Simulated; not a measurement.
Reactions of `F[Si](S)(Cl)Cl`.

Computed with an electronic-structure code on PBE0-D4/def2-TZVP structures; ΔE is electronic, products minus reactants. CBS: MP2 limit from def2 TZ/QZ plus the TZ coupled-cluster correction, frozen cores. Small cases extrapolate CCSD(T) itself. Functionals use def2-TZVPP. B3LYP here is the variant with VWN-RPA as its local correlation; programs differ in this. Open shells (•) are unrestricted, without spin–orbit coupling. For Ge, Sc outer-core shells are correlated without core-valence functions, which leaves a few kJ/mol of doubt a bond. Scalar relativity is left out up to krypton. One conformer a species, not always the lowest.

| reaction | CCSD(T)/CBS(def2) (kJ/mol) |
| --- | --- |
| `F[Si](S)(Cl)Cl` + CH₃SH → `CS[Si](F)(Cl)Cl` + H₂S | -7 |
| `F[Si](S)(Cl)Cl` + `F[C](F)F`• → `F[Si]([S])(Cl)Cl`• + `FC(F)F` | -77 |
| `F[Si](S)(Cl)Cl` + `O[SiH2][O][GeH3]` → `O[SiH2]O[Si](F)(Cl)Cl` + `[SH][GeH3]` | ? |
| `F[Si](S)(Cl)Cl` + `C=C([SiH3])[SiH2][SiH3]` → `F[Si]([SiH3])(Cl)Cl` + `C=C(S)[SiH2][SiH3]` | ? |
| `F[Si](S)(Cl)Cl` + `O[SiH2]S[SiH](O)O` → `O[SiH](O)[Si](F)(Cl)Cl` + `O[SiH2]SS` | 199 |
| `F[Si](S)(Cl)Cl` + `N=CCCl` → `S[Si](Cl)(Cl)Cl` + `N=CCF` | 73 |
| `F[Si](S)(Cl)Cl` + H–F → `F[Si](F)(Cl)Cl` + H₂S | -85 |
| `F[Si](S)(Cl)Cl` + `C=C(O)SC` → `S[SiH](Cl)Cl` + `C=C(O)SCF` | 222 |
| `F[Si](S)(Cl)Cl` + `C[O][Sc]([NH2])[OH]` → `CO[Si](F)(S)Cl` + `[NH2][Sc]([OH])[Cl]` | ? |
| `F[Si](S)(Cl)Cl` + `N=C=O` → `O=C=N[Si](F)(Cl)Cl` + H₂S | -39 |

(1) Fill in the missing values. (An estimate is asked.)

Largest T1 diagnostic: 0.018, for `N=C=O`.

Extrapolated directly: `F[Si](S)(Cl)Cl` + H–F → `F[Si](F)(Cl)Cl` + H₂S.

## Answers

(1) The program gave: `F[Si](S)(Cl)Cl` + `O[SiH2][O][GeH3]` → `O[SiH2]O[Si](F)(Cl)Cl` + `[SH][GeH3]`: -79.8 kJ/mol; `F[Si](S)(Cl)Cl` + `C=C([SiH3])[SiH2][SiH3]` → `F[Si]([SiH3])(Cl)Cl` + `C=C(S)[SiH2][SiH3]`: +99.8 kJ/mol; `F[Si](S)(Cl)Cl` + `C[O][Sc]([NH2])[OH]` → `CO[Si](F)(S)Cl` + `[NH2][Sc]([OH])[Cl]`: -67.3 kJ/mol.

Wall times of runs on species here (2 to 15 atoms): PBE0-D4/def2-TZVPP single point (29 runs), 0.15 to 22 s each on 2 to 4 threads, plus one NVIDIA H100 GPU for 6 of the runs; PBE0-D4/def2-TZVP vibrational analysis (20 runs), 1.2 s to 2.9 min each on 2 to 4 threads, plus one NVIDIA H100 GPU for 2 of the runs. They ran on various AMD EPYC, Arm Neoverse and Intel Xeon processors (where recorded). Some hosts and some GPUs were shared, and the program was a development build.
